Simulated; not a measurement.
Two members of one family (Same ligands, another metal), computed with an electronic-structure code in the gas phase; def2 core potentials for La, Y, no spin–orbit coupling. The two geometries come from different levels. A dash marks a value that wasn't run or was left out as unsound. The structures are stationary points that may keep the symmetry of their start. Remarks come from the PBE and PBE0 runs and from stability tests at other levels; not every state was tested. A HOMO above zero means that the electron is unbound at that level and held by the basis, or that self-interaction error raises the level; the energy of removing that electron tells which. HOMO above LUMO (over both spins in singlets and doublets, within one spin in higher multiplets; at PBE or PBE0), or a gap under 0.15 eV within one spin, warns that the state may not be the lowest or that an electron is smeared out.

First: YMe3 (singlet, charge 0, PBE-D4/def2-SVP geometry).

Cartesian coordinates in Å:
```
Y 0.470 0.032 -0.844
C -1.283 -1.509 -0.835
H -2.269 -1.038 -1.055
H -1.365 -1.961 0.182
H -1.163 -2.361 -1.545
C 1.854 -0.565 0.937
H 1.516 -0.029 1.856
H 2.931 -0.307 0.804
H 1.807 -1.654 1.168
C -0.485 2.080 -0.259
H 0.159 2.662 0.438
H -1.449 1.898 0.271
H -0.723 2.751 -1.119
```

| level | HOMO (eV) | LUMO (eV) | gap (eV) | vertical IE (eV) | vertical EA (eV) |
| --- | --- | --- | --- | --- | --- |
| PBE-D4/def2-SVP | -4.97 | -2.24 | 2.73 | – | – |
| r2SCAN-D4/def2-TZVP | -5.34 | -1.98 | 3.36 | 7.95 | – |
| r2SCAN-D4/def2-TZVPD | -5.35 | -1.98 | 3.37 | – | 0.69 |
| PBE0-D4/def2-TZVP | -6.34 | -1.75 | 4.59 | 8.19 | – |
| PBE0-D4/def2-TZVPD | -6.35 | -1.76 | 4.59 | – | 0.72 |

Metal–donor distances: 3 × C 2.33 Å. Remarks: gap within one spin near zero at PBE or PBE0 (+1 doublet), HOMO above LUMO (+1 doublet), HOMO above zero (-1 doublet).

Second: LaMe3 (singlet, charge 0, PBE0-D4/def2-SVP geometry).

```xyz
13

La    0.200    0.986    0.212
C     2.040   -0.144   -1.032
H     2.492   -0.958   -0.433
H     2.866    0.538   -1.319
H     1.667   -0.602   -1.969
C    -1.837    0.673   -1.188
H    -2.404    1.608   -1.368
H    -2.541   -0.037   -0.710
H    -1.586    0.255   -2.183
C    -0.176   -0.400    2.247
H    -1.216   -0.778    2.291
H     0.007    0.145    3.195
H     0.489   -1.286    2.257
```

Question: Estimate how these quantities change from the first to the second (second minus first).

Answer: 
```json
{"level": "PBE-D4/def2-SVP", "Δ HOMO (eV)": "0.13", "Δ LUMO (eV)": "0.13", "Δ gap (eV)": "0.00", "Δ vertical IE (eV)": "–", "Δ vertical EA (eV)": "–"}
{"level": "r2SCAN-D4/def2-TZVP", "Δ HOMO (eV)": "0.21", "Δ LUMO (eV)": "0.16", "Δ gap (eV)": "-0.05", "Δ vertical IE (eV)": "-0.41", "Δ vertical EA (eV)": "–"}
{"level": "r2SCAN-D4/def2-TZVPD", "Δ HOMO (eV)": "0.19", "Δ LUMO (eV)": "0.14", "Δ gap (eV)": "-0.05", "Δ vertical IE (eV)": "–", "Δ vertical EA (eV)": "-0.06"}
{"level": "PBE0-D4/def2-TZVP", "Δ HOMO (eV)": "0.23", "Δ LUMO (eV)": "0.12", "Δ gap (eV)": "-0.11", "Δ vertical IE (eV)": "-0.37", "Δ vertical EA (eV)": "–"}
{"level": "PBE0-D4/def2-TZVPD", "Δ HOMO (eV)": "0.22", "Δ LUMO (eV)": "0.11", "Δ gap (eV)": "-0.10", "Δ vertical IE (eV)": "–", "Δ vertical EA (eV)": "-0.05"}
```

Metal–donor distances: 3 × C 2.49 Å. Remarks: gap within one spin near zero at PBE or PBE0 (+1 doublet), HOMO above zero (-1 doublet).

Wall time of the runs with 13 atoms in the input: PBE-D4/def2-SVP single point (2 runs), 1.1 s each; PBE0-D4/def2-TZVPD single point (4 runs), 2.9 to 9.1 s each; PBE0-D4/def2-TZVP single point (6 runs), 2.2 to 9 s each; r2SCAN-D4/def2-TZVP single point (5 runs), 3.7 to 9.5 s each; r2SCAN-D4/def2-TZVPD single point (4 runs), 5.5 to 11 s each; PBE-D4/def2-SVP relaxation, 13 s; PBE0-D4/def2-SVP relaxation, 29 s. They ran on 4 threads of Arm Neoverse V1 or Arm Neoverse V2. Launch command: `dft run in.yaml --threads 4 --pin off --events-out ev --progress --plain --max-ram 3916MiB`. The times give a sense of scale, and aren't a controlled comparison. The hosts were shared, so the times are rough. The program was a development build.
